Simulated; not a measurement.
Total energies of Cu(CNMe)H (C2H4CuN) from the program at PBE0-D4/def2-TZVPD, gas phase (1 Eh = 27.2114 eV = 2625.5 kJ/mol). The reference geometry is relaxed at PBE0-D4/def2-SVP.

```tsv
atom	x (Å)	y (Å)	z (Å)
Cu1	0.253	-1.163	-2.505
C2	0.085	-0.386	-0.827
N3	-0.023	0.108	0.224
C4	-0.151	0.693	1.495
H5	-0.899	0.147	2.087
H6	-0.469	1.741	1.397
H7	0.814	0.662	2.022
H8	0.390	-1.802	-3.893
```

```
                 state   geometry  energy (Eh)
      charge 0 singlet  reference  -1773.50605
     charge -1 doublet  reference  -1773.48903
free Cu atom (doublet)          –  -1640.24421
 free C atom (triplet)          –    -37.80543
 free N atom (quartet)          –    -54.54388
 free H atom (doublet)          –     -0.50104
```

(1) Work out the vertical electron affinity, to the doublet.

(2) What is the binding energy per atom against free atoms?

(1) E(charge 0 singlet) − E(charge -1 doublet) = -1773.50605 − (-1773.48903) = -0.01702 Eh = -0.46 eV; negative, so the extra electron isn't bound.

(2) Atoms: 1 × (-1640.24421) + 2 × (-37.80543) + 1 × (-54.54388) + 4 × (-0.50104) = -1772.40311 Eh. Binding: -1772.40311 − (-1773.50605) = 1.10294 Eh = 30.01 eV, or 3.75 eV for each of 8 atoms (no zero-point energy, no counterpoise term).

At PBE0-D4/def2-TZVPD the highest occupied level of the charge -1 doublet lies above zero (up to 1.67 eV). By energy differences it is unbound by 0.46 eV (vertical, against the charge 0 singlet, at PBE0-D4/def2-TZVPD) and held by the finite basis.

Of two timed runs behind this (PBE0-D4/def2-TZVPD single point; inputs of 8 atoms), the shorter took 3.3 s of wall time and the longer 42 s, on 4 threads of Arm Neoverse V1. Launch command: `dft run in.yaml --threads 4 --pin off --events-out ev --progress --plain --max-ram 3916MiB`. The hosts were shared, so the times are rough. The program was a development build.
